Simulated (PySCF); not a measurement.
Unrelated species, one level of theory. Computed, not measured: TDDFT CAM-B3LYP/def2-SVPD, vertical, gas phase, core orbitals frozen in the response in PySCF 2.14.0, density-fitted response routines. Geometries: PBE0-D3(BJ)/def2-SVP; one conformer of each isolated species. Triplets are in the Tamm–Dancoff approximation.

**Question.** Rank by computed S1–T1 gap, lowest first.
A. `ClB(Cl)[C@@H]1CBCCC1`
B. `C#C/C(C)=C1/CCC1=C`
C. `[H]/N=C/[C@@H]1[C@H]2[C@H](C)[C@@]21C#C`
D. `c1cc(C2CC2)ccn1`
E. `C1CC1B`

**Answer.** A (0.44 eV), E (0.62 eV), C (0.82 eV), D (0.97 eV), B (1.98 eV).

```
                                 SMILES  S1−T1 (eV)  S1 (eV)  T1 (eV)    S1 mainly      T1 mainly  f(S1)
                   ClB(Cl)[C@@H]1CBCCC1        0.44     5.82     5.39  H-2→L (54%)    H-2→L (61%)  0.001
                                 BC1CC1        0.62     5.83     5.20    H→L (85%)      H→L (77%)  0.000
[H]/N=C/[C@@H]1[C@H]2[C@H](C)[C@@]21C#C        0.82     5.31     4.49  H-2→L (64%)    H-2→L (64%)  0.001
                        c1cc(C2CC2)ccn1        0.97     5.16     4.19  H-1→L (96%)  H-2→L+1 (43%)  0.004
                     C#C/C(C)=C1/CCC1=C        1.98     4.50     2.52    H→L (97%)      H→L (93%)  0.346
```

H and L stand for HOMO and LUMO. For `c1cc(C2CC2)ccn1` the leading configurations of S1 and T1 differ. Singlets come from full response and triplets from the Tamm–Dancoff approximation.

Run times: 5 timed runs behind this (TDDFT CAM-B3LYP/def2-SVPD; inputs of 11 to 19 atoms) took 59 s to 7.5 min of wall time each (median 5.5 min), on one thread of Intel Xeon 6975P-C (where recorded). Some hosts were shared, so the times are rough.
